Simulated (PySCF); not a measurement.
A series of related molecules.

All values: PBE0/pcSseg-1 (PySCF) at GFN2-xTB geometries, gas phase, one conformer each.

(1) Rank by the highest IAO charge on any atom, lowest value first.
A. `C=C(C=O)[Si@@H](N[SiH3])[SiH2]C`
B. `C=C(C=O)[Si@H]([SiH3])CC`
C. `C=C(C=O)[SiH]([SiH3])[SiH3]`
D. `C=C(C=O)[Si@H]([SiH3])[SiH2]C=O`
E. `C=C(C=O)[Si@H]([SiH3])[SiH2]C`
F. `C=C(C=O)[Si@H](O[SiH3])[SiH2]C`

(2) Rank by the highest Hirshfeld charge on any atom, lowest value first.
A. `C=C(C=O)[Si@H](O[SiH3])[SiH2]C`
B. `C(C([Si@@H](N[SiH3])[SiH2]C)=C)=O`
C. `C=C(C=O)[Si@H]([SiH3])[SiH2]C=O`
D. `C[Si@@H]1C=C(C=O)[Si@@H]1[SiH3]`
E. `C=C(C=O)[Si@H]([SiH3])[SiH2]C`
F. `C=C(C=O)[Si@H](C)[SiH2]C`

(3) Rank by the lowest IAO charge on any atom, lowest value first.
A. `C=C(C=O)[Si@](N)([SiH3])[SiH2]C`
B. `C=C(C=O)[Si@H](C)[SiH2]C`
C. `C=C(C=O)[Si@H]([SiH3])CC`
D. `C=C(C=O)[Si@H](O[SiH3])[SiH2]C`
E. `C=C(C=O)[Si@@H](N[SiH3])[SiH2]C`
F. `C=C(C=O)[Si@@H]([SiH3])[SiH2][SiH3]`

Answers

(1) C (+0.310 e), D (+0.422 e), E (+0.489 e), B (+0.595 e), A (+0.751 e), F (+0.890 e).

(2) C (+0.210 e), E (+0.248 e), F (+0.267 e), D (+0.287 e), B (+0.349 e), A (+0.391 e).

(3) E (-0.935 e), D (-0.889 e), A (-0.833 e), B (-0.706 e), C (-0.513 e), F (-0.405 e).

All values together:

```csv
SMILES,change,formula,μ (D),HOMO (eV),LUMO (eV),lowest IAO charge (e),highest IAO charge (e),lowest Hirshfeld charge (e),highest Hirshfeld charge (e)
C=C(C=O)[Si@H]([SiH3])[SiH2]C,parent,C4H12OSi3,2.56,-7.76,-2.16,-0.701 (C),+0.489 (Si),-0.213 (C),+0.248 (Si)
C=C(C=O)[Si@H](O[SiH3])[SiH2]C,O inserted into a Si-Si bond,C4H12O2Si3,2.40,-7.49,-2.06,-0.889 (O),+0.890 (Si),-0.302 (O),+0.391 (Si)
C[Si@@H]1C=C(C=O)[Si@@H]1[SiH3],ring closed by a new Si-C bond,C4H10OSi3,3.16,-7.37,-2.10,-0.706 (C),+0.637 (Si),-0.219 (O),+0.287 (Si)
C=C(C=O)[Si@H]([SiH3])[SiH2]C=O,CH2 replaced by C=O,C4H10O2Si3,3.26,-6.83,-2.35,-0.398 (O),+0.422 (Si),-0.173 (O),+0.210 (Si)
C=C(C=O)[Si@H]([SiH3])CC,Si replaced by C,C5H12OSi2,3.24,-7.52,-2.08,-0.513 (C),+0.595 (Si),-0.185 (O),+0.268 (Si)
C[SiH2][Si@@H]([SiH3])/C(C=O)=C/Cl,H on C replaced by Cl,C4H11ClOSi3,1.65,-7.71,-2.45,-0.701 (C),+0.491 (Si),-0.212 (C),+0.250 (Si)
C=C(C=O)[Si@](N)([SiH3])[SiH2]C,H on Si replaced by NH2,C4H13NOSi3,3.08,-6.85,-2.05,-0.833 (N),+0.611 (Si),-0.319 (N),+0.238 (Si)
C=C(C=O)[SiH]([SiH3])[SiH3],terminal C group replaced by H,C3H10OSi3,3.01,-7.75,-2.18,-0.399 (O),+0.310 (Si),-0.196 (O),+0.210 (Si)
C=C(C=O)[Si@@H](N[SiH3])[SiH2]C,NH inserted into a Si-Si bond,C4H13NOSi3,2.97,-6.93,-2.10,-0.935 (N),+0.751 (Si),-0.332 (N),+0.349 (Si)
C=C(C=O)[Si@@H]([SiH2]C)[SiH2]P,H on Si replaced by PH2,C4H13OPSi3,2.05,-7.24,-2.19,-0.704 (C),+0.491 (Si),-0.212 (C),+0.249 (Si)
C=C(C=O)[Si@H](C)[SiH2]C,Si replaced by C,C5H12OSi2,2.75,-7.51,-1.99,-0.706 (C),+0.605 (Si),-0.215 (C),+0.267 (Si)
C=C(C=O)[Si@@H]([SiH3])[SiH2][SiH3],C replaced by Si,C3H12OSi4,3.41,-7.77,-2.30,-0.405 (O),+0.325 (Si),-0.173 (O),+0.206 (Si)
```

Conformers: `[CH2:1]=[C:2]([CH:3]=[O:4])[Si@H:5]([SiH3:6])[SiH2:7][CH3:8]` with C1–C2–C3–O4 179°, C1–C2–Si5–Si6 -120°, C2–Si5–Si7–C8 103°; `[CH2:1]=[C:2]([CH:3]=[O:4])[Si@H:5]([O:6][SiH3:7])[SiH2:8][CH3:9]` with C1–C2–C3–O4 168°, C1–C2–Si5–O6 4°, C2–Si5–O6–Si7 -112°, C2–Si5–Si8–C9 -95°; `[CH3:1][Si@@H:2]1[CH:3]=[C:4]([CH:5]=[O:6])[Si@@H:7]1[SiH3:8]` with C3–C4–C5–O6 -157°; `[CH2:1]=[C:2]([CH:3]=[O:4])[Si@H:5]([SiH3:6])[SiH2:7][CH:8]=[O:9]` with C1–C2–C3–O4 -166°, C1–C2–Si5–Si6 -90°, C2–Si5–Si7–C8 89°, Si5–Si7–C8–O9 19°; `[CH2:1]=[C:2]([CH:3]=[O:4])[Si@H:5]([SiH3:6])[CH2:7][CH3:8]` with C1–C2–C3–O4 164°, C1–C2–Si5–Si6 -141°, C2–Si5–C7–C8 -176°; `[CH3:1][SiH2:2][Si@@H:3]([SiH3:4])/[C:5]([CH:6]=[O:7])=[CH:8]/[Cl:9]` with C1–Si2–Si3–Si4 -20°, Si2–Si3–C5–C6 -70°, Si3–C5–C6–O7 1°; `[CH2:1]=[C:2]([CH:3]=[O:4])[Si@:5]([NH2:6])([SiH3:7])[SiH2:8][CH3:9]` with C1–C2–C3–O4 177°, C1–C2–Si5–N6 -5°, C2–Si5–N6–H 61° and -165°, C2–Si5–Si8–C9 98°; `[CH2:1]=[C:2]([CH:3]=[O:4])[SiH:5]([SiH3:6])[SiH3:7]` with C1–C2–C3–O4 180°, C1–C2–Si5–Si6 115°; `[CH2:1]=[C:2]([CH:3]=[O:4])[Si@@H:5]([NH:6][SiH3:7])[SiH2:8][CH3:9]` with C1–C2–C3–O4 -166°, C1–C2–Si5–N6 -2°, C2–Si5–N6–Si7 -165°, C2–Si5–Si8–C9 105°; `[CH2:1]=[C:2]([CH:3]=[O:4])[Si@@H:5]([SiH2:6][CH3:7])[SiH2:8][PH2:9]` with C1–C2–C3–O4 178°, C1–C2–Si5–Si6 109°, C2–Si5–Si6–C7 -176°, C2–Si5–Si8–P9 4°, Si5–Si8–P9–H 164° and -103°; `[CH2:1]=[C:2]([CH:3]=[O:4])[Si@H:5]([CH3:6])[SiH2:7][CH3:8]` with C1–C2–C3–O4 167°, C1–C2–Si5–C6 3°, C2–Si5–Si7–C8 -104°; `[CH2:1]=[C:2]([CH:3]=[O:4])[Si@@H:5]([SiH3:6])[SiH2:7][SiH3:8]` with C1–C2–C3–O4 170°, C1–C2–Si5–Si6 110°, C2–Si5–Si7–Si8 -79°.

**Question.** Give the shifts from the parent, `C=C(C=O)[Si@H]([SiH3])[SiH2]C`.

**Answer.** 
```csv
SMILES,change in μ (D),change in HOMO (eV),change in LUMO (eV)
C=C(C=O)[Si@H](O[SiH3])[SiH2]C,-0.16,+0.27,+0.10
C[Si@@H]1C=C(C=O)[Si@@H]1[SiH3],+0.60,+0.39,+0.06
C=C(C=O)[Si@H]([SiH3])[SiH2]C=O,+0.70,+0.93,-0.19
C=C(C=O)[Si@H]([SiH3])CC,+0.68,+0.24,+0.08
C[SiH2][Si@@H]([SiH3])/C(C=O)=C/Cl,-0.91,+0.05,-0.29
C=C(C=O)[Si@](N)([SiH3])[SiH2]C,+0.52,+0.91,+0.11
C=C(C=O)[SiH]([SiH3])[SiH3],+0.45,+0.01,-0.02
C=C(C=O)[Si@@H](N[SiH3])[SiH2]C,+0.41,+0.83,+0.06
C=C(C=O)[Si@@H]([SiH2]C)[SiH2]P,-0.51,+0.52,-0.03
C=C(C=O)[Si@H](C)[SiH2]C,+0.19,+0.25,+0.17
C=C(C=O)[Si@@H]([SiH3])[SiH2][SiH3],+0.85,-0.01,-0.14
```

Run times: 12 timed runs behind this (PBE0/pcSseg-1 NMR shielding; inputs of 17 to 22 atoms) took 1.8 to 4.1 min of wall time each (median 3.1 min), on one thread of Intel Xeon at 2.5 GHz. The hosts were shared, so the times are rough.
